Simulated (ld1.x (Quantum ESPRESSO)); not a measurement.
## Transferability test, TM potential for Te (Z = 52)

```
Element                 : tellurium
Generator               : ld1.x (Quantum ESPRESSO) 7.5
Type                    : norm-conserving Troullier–Martins (Kleinman–Bylander form)
Functional              : PBE
Relativity              : fully relativistic
Frozen core             : [Kr] 4d10
Valence charge          : 6
Reference configuration : 5s2 5p4
Partial waves           : 5p (bound): rc 2.20 bohr; 5s (bound): rc 1.70 bohr
Local potential         : the s channel
Core correction         : Bessel-smoothed model core, default radius (core density twice the valence density)
```

Open shells are filled in proportion to 2j + 1 (rel_dist='average').

Energies are relative to the spin-unpolarised reference configuration 5s2 5p4; without spin polarisation the order of configurations can differ from experiment.

```json
{"valence configuration": "5s2 5p3", "charge": "+1", "ΔE all-electron (eV)": "9.749", "error AE − PS (meV)": "-1.5"}
{"valence configuration": "5s2 5p2", "charge": "+2", "ΔE all-electron (eV)": "27.698", "error AE − PS (meV)": "-15"}
{"valence configuration": "5s2 5p1", "charge": "+3", "ΔE all-electron (eV)": "54.625", "error AE − PS (meV)": "-67"}
{"valence configuration": "5s1 5p4", "charge": "+1", "ΔE all-electron (eV)": "19.556", "error AE − PS (meV)": "-17"}
{"valence configuration": "5s0 5p6", "charge": "0", "ΔE all-electron (eV)": "18.630", "error AE − PS (meV)": "-43"}
{"valence configuration": "5s1 5p5", "charge": "0", "ΔE all-electron (eV)": "9.220", "error AE − PS (meV)": "-11"}
{"valence configuration": "5s2 5p3.5", "charge": "+0.5", "ΔE all-electron (eV)": "3.907", "error AE − PS (meV)": "-0.2"}
```

Levels in the configuration 5s2 5p3:

| level | all-electron (eV) | pseudo (eV) |
| --- | --- | --- |
| 5s j=1/2 | -23.425 | -23.434 |
| 5p j=1/2 | -14.319 | -14.325 |
| 5p j=3/2 | -13.392 | -13.396 |

Timing: the calculation behind this took 3.8 s of wall time on one thread (processor not recorded).
